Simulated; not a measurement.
Reactions of `C[N](C)[AlH][SH]`.

Program: an electronic-structure code. Geometries: PBE0-D4/def2-TZVP. ΔE: electronic, gas phase. CBS: MP2 limit from def2 TZ/QZ plus the TZ coupled-cluster correction, frozen cores. This one scheme is used for every species. Functionals use def2-TZVPP. B3LYP here is the variant with VWN-RPA as its local correlation; programs differ in this. For Br outer-core shells are correlated without core-valence functions, which leaves a few kJ/mol of doubt a bond. Scalar relativity is left out up to krypton. One conformer a species, not always the lowest.

```json
{"reaction": "`C[N](C)[AlH][SH]` + NH₃ → `C[N](C)[AlH][NH2]` + H₂S", "CCSD/CBS(def2) (kJ/mol)": "27", "PBE-D4 (kJ/mol)": "34", "HF/CBS(def2) (kJ/mol)": "21", "B3LYP-D4 (kJ/mol)": "26"}
{"reaction": "`C[N](C)[AlH][SH]` + `NC[SiH3]` → `[SiH3]C[NH][AlH][SH]` + `CNC`", "CCSD/CBS(def2) (kJ/mol)": "-3", "PBE-D4 (kJ/mol)": "-3", "HF/CBS(def2) (kJ/mol)": "-6", "B3LYP-D4 (kJ/mol)": "-4"}
{"reaction": "`C[N](C)[AlH][SH]` + `CNN` → `CNNC` + `C[NH][AlH][SH]`", "CCSD/CBS(def2) (kJ/mol)": "-3", "PBE-D4 (kJ/mol)": "-2", "HF/CBS(def2) (kJ/mol)": "-6", "B3LYP-D4 (kJ/mol)": "-3"}
{"reaction": "`C[N](C)[AlH][SH]` + HBr → `[SH][AlH][Br]` + `CNC`", "CCSD/CBS(def2) (kJ/mol)": "-80", "PBE-D4 (kJ/mol)": "-74", "HF/CBS(def2) (kJ/mol)": "-96", "B3LYP-D4 (kJ/mol)": "-72"}
{"reaction": "`C[N](C)[AlH][SH]` + `C=N` → `C=[N][AlH][SH]` + `CNC`", "CCSD/CBS(def2) (kJ/mol)": "16", "PBE-D4 (kJ/mol)": "14", "HF/CBS(def2) (kJ/mol)": "1", "B3LYP-D4 (kJ/mol)": "12"}
{"reaction": "`C[N](C)[AlH][SH]` + `[SiH3]S` → `[SiH3][S][AlH][SH]` + `CNC`", "CCSD/CBS(def2) (kJ/mol)": "-33", "PBE-D4 (kJ/mol)": "-36", "HF/CBS(def2) (kJ/mol)": "-34", "B3LYP-D4 (kJ/mol)": "-30"}
{"reaction": "`C[N](C)[AlH][SH]` + H₂S → `[SH][AlH][SH]` + `CNC`", "CCSD/CBS(def2) (kJ/mol)": "-27", "PBE-D4 (kJ/mol)": "-29", "HF/CBS(def2) (kJ/mol)": "-36", "B3LYP-D4 (kJ/mol)": "-23"}
{"reaction": "`C[N](C)[AlH][SH]` + HCl → `C[N](C)[AlH][Cl]` + H₂S", "CCSD/CBS(def2) (kJ/mol)": "-58", "PBE-D4 (kJ/mol)": "-51", "HF/CBS(def2) (kJ/mol)": "-69", "B3LYP-D4 (kJ/mol)": "-58"}
```

Problem. Give the CCSD(T)/CBS values in the same order. (Estimate.)

Solution. The calculation gave: 29, -2, -2, -77, 19, -34, -26, -56 kJ/mol.

Largest T1 diagnostic: 0.013, for `C=[N][AlH][SH]`.

Wall-clock times of runs on species here (2 to 14 atoms): PBE-D4/def2-TZVPP single point (19 runs), 0.2 to 14 s each on 2 to 4 threads, plus one NVIDIA H100 GPU for one of the runs; B3LYP-D4/def2-TZVPP single point (19 runs), 0.25 to 12 s each on 2 to 4 threads, plus one NVIDIA H100 GPU for one of the runs; PBE0-D4/def2-TZVP relaxation (19 runs), 0.6 to 80 s each on 2 to 4 threads, plus one NVIDIA H100 GPU for one of the runs; PBE0-D4/def2-TZVP vibrational analysis (17 runs), 1.5 s to 5.3 min each on 2 to 4 threads. They ran on various AMD EPYC, Arm Neoverse and Intel Xeon processors (where recorded). Some hosts and some GPUs were shared with other jobs. The program was a development build.
